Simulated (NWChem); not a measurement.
|  | SMILES | formula | geometry optimised at |
|---|---|---|---|
| A | [S]=[Hf]([NH2])[F] | HfNH2SF | PBE0/def2-SVP |
| B | C(=O)(O)[Si@@H](Cl)F | CH2ClFO2Si | B3LYP/6-31G* (spherical d) |
| C | [OH][CdH] | CdH2O | PBE0/def2-SVP |
| D | COB(O)Cl | CH4BClO2 | PBE0/def2-SVP |

**Question.** Rank by lowest singlet excitation energy, lowest first, as NWChem gives it at B3LYP/def2-SVP, full TDDFT; def2 core potentials past Kr. Flexible species stand in one conformer each, which need not be the lowest.

**Answer.** A (2.11 eV), B (4.84 eV), C (5.17 eV), D (8.33 eV)
